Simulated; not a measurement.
Frontier orbitals of C2H7AlO, SMILES `CC[O][AlH2]`.

Charge 0, multiplicity 1. All single points use the PBE0-D4/def2-TZVP geometry. It is one conformer, not always the lowest. Basis def2-TZVPP.

```json
{"functional": "PBE", "HOMO (eV)": "-6.57", "LUMO (eV)": "-1.72", "gap (eV)": "4.85"}
{"functional": "BLYP", "HOMO (eV)": "-6.50", "LUMO (eV)": "-1.62", "gap (eV)": "4.88"}
{"functional": "PBE0", "HOMO (eV)": "-8.02", "LUMO (eV)": "-0.96", "gap (eV)": "7.06"}
{"functional": "B3LYP", "HOMO (eV)": "-7.82", "LUMO (eV)": "-1.18", "gap (eV)": "6.64"}
{"functional": "HSE06 (plane-wave form)", "HOMO (eV)": "-7.61", "LUMO (eV)": "-1.33", "gap (eV)": "6.28"}
{"functional": "ωB97X-V", "HOMO (eV)": "-10.48", "LUMO (eV)": "0.92", "gap (eV)": "11.40"}
{"functional": "ωB97M-V", "HOMO (eV)": "-10.35", "LUMO (eV)": "0.62", "gap (eV)": "10.97"}
{"functional": "HF", "HOMO (eV)": "-11.50", "LUMO (eV)": "1.62", "gap (eV)": "13.12"}
```

Against PBE, PBE0 changes HOMO and LUMO by −1.45 and +0.76 eV, ωB97M-V by −3.78 and +2.34 eV. A gap of 4.85 eV thus becomes 10.96 eV for the same molecule, so an orbital gap means little without its functional. A positive LUMO is unbound and depends on the basis.

B3LYP here is the variant with VWN-RPA as its local correlation; programs differ in this.

Wall times of runs on this molecule (11 atoms): PBE0-D4/def2-TZVPP single point, 3.9 s; wB97X-V/def2-TZVPP single point, 13 s; B97M-V/def2-TZVPP single point, 15 s; wB97M-V/def2-TZVPP single point, 19 s; PBE0-D4/def2-TZVP relaxation, 45 s; PBE0-D4/def2-TZVP vibrational analysis, 3.3 min. They ran on 2 threads (processor not recorded). The program was a development build.
